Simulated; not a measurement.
Reaction (cleavage of the B–B bond): `CNBB(O)S` + HCl → `OB(S)Cl` + `BNC`

Computed with an electronic-structure code on PBE0-D4/def2-TZVP structures; ΔE is electronic, products minus reactants. CBS: MP2 limit from def2 TZ/QZ plus the TZ coupled-cluster correction, frozen cores. This one scheme is used for every species. DFT in def2-TZVPP. HSE06 is defined as in plane-wave codes. One conformer a species, not always the lowest.

```csv
level,ΔE (kJ/mol)
B97M-V,-104.8
HSE06-D4,-100.1
PBE-QIDH,-106.1
r2SCAN0,-107.9
MP2/def2-SVP,-116.6
MP2/def2-TZVPP,-108.0
HF/def2-QZVPP,-117.5
MP2/CBS(def2),-108.7
```

(1) What does CCSD(T)/CBS give? (Best estimate.)

Largest T1 diagnostic among the species: 0.014.

Answers

(1) The calculation gave: -100.1 kJ/mol. The listed levels differ from it by -4.7, 0.0, -6.0, -7.8, -16.5, -7.9, -17.4, -8.6 kJ/mol.

The D4 term adds +3.3 kJ/mol with B3LYP and +2.4 kJ/mol with PBE0; it sums over pairs of atoms, weighted by their polarisabilities, and B3LYP, whose exchange is more repulsive, gets the larger term. In def2-TZVPP, CCSD(T) changes the Hartree–Fock value by +18.4 kJ/mol (the triples alone add +1.4 kJ/mol) and MP2 changes it by +9.8 kJ/mol.

B3LYP here is the variant with VWN-RPA as its local correlation; programs differ in this.

CCSD(T)/CBS has its own doubt, a few kJ/mol and more with outer-core shells, so smaller differences from it don't rank the levels.

Wall times of runs on species here (2 to 13 atoms): CCSD(T)/def2-QZVPP single point, 0.95 s on 2 threads; PBE0-D4/def2-TZVP vibrational analysis (4 runs), 1.5 s to 4.1 min each on 2 to 4 threads. The processor was Arm Neoverse V2 (where recorded). Some hosts were shared with other jobs. The program was a development build.
